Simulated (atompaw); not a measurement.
**francium (Fr): one change to a PAW (atompaw) potential, before and after**

* Element: francium
* Generator: atompaw 4.2.0.5
* Type: PAW
* Functional: PBE
* Relativity: scalar-relativistic
* Frozen core: [Xe] 4f14 5d10
* Valence charge: 9
* Reference configuration: 6s2 6p6 7s1 7p0
* Partial waves: 6s (bound): rc 3.00 bohr; 7s (bound): rc 3.00 bohr; 6p (bound): rc 3.00 bohr; 7p (bound, empty): rc 3.00 bohr; 6d channel at 0.2 Ry: rc 3.00 bohr
* Local potential: bessel scheme, radius 1.95 bohr
* Core correction: smooth core density matched at 2.90 bohr
* Augmentation charge: sinc compensation charge, radius 2.40 bohr; PAW radius 3.00 bohr; waves and projectors: custom polynom vanderbiltortho

All-electron outer shells of the reference configuration (PBE, scalar-relativistic, ld1.x):

```json
{"shell": "5d", "level (eV)": "-57.62", "outermost node (bohr)": "0.47", "outermost maximum (bohr)": "0.90"}
{"shell": "6s", "level (eV)": "-28.45", "outermost node (bohr)": "0.88", "outermost maximum (bohr)": "1.58"}
{"shell": "6p", "level (eV)": "-12.21", "outermost node (bohr)": "1.01", "outermost maximum (bohr)": "1.93"}
{"shell": "7s", "level (eV)": "-2.17", "outermost node (bohr)": "2.12", "outermost maximum (bohr)": "4.58"}
{"shell": "7p", "level (eV)": "-0.61", "outermost node (bohr)": "2.81", "outermost maximum (bohr)": "7.00"}
```

Change: local potential troulliermartins scheme with l = 3 at 1 Ry, radius 1.95 bohr.

Cutoffs: the cutoffs (Ry, on a coarse ladder) from which the occupation-weighted sum of valence levels, in a spherical-Bessel basis at the reference potential, stays within 10 and 1 mRy of its value at 400 Ry; they do not see the model core or the augmentation charge, which bear on the density cutoff.

Question: What does the change do?

Answer: The potential gets softer (8 Ry and 15 Ry → 8 Ry and 12 Ry); a bound ghost appears in s, which as a rule spoils a file; the range in which the p phases agree widens (upper end 2.2 → at the end of the scan); the range in which the d phases agree narrows (upper end 2.4 → 0.4). A state that the projectors do not describe sees the local part alone, so a deeper or shallower local part can create or remove a ghost.

```tsv
quantity	base	changed
cutoff, loose	8 Ry	8 Ry
cutoff, tight	15 Ry	12 Ry
bound ghosts	none	s
s: phases at 3.00 bohr within 0.05 rad from the reference energy up to (Ry; the scan ends near 5)	3.9	to the end of the scan
p: phases at 3.00 bohr within 0.05 rad from the reference energy up to (Ry; the scan ends near 5)	2.2	to the end of the scan
d: phases at 3.00 bohr within 0.05 rad from the reference energy up to (Ry; the scan ends near 5)	2.4	0.4
lowest overlap eigenvalue by channel	s 0.40, p 0.80, d 0.96	s 0.14, p 0.67, d 0.91
```

 A true bound ghost makes a file unfit for plane-wave use even where its test errors are small: the radial tests pick states by their node count and pass the ghost by. The cutoffs see the waves, projectors and local potential, not the compensation charge or the core.

Run times: two timed runs behind this needed 1.7 min of wall time each, on one thread (processor not recorded).
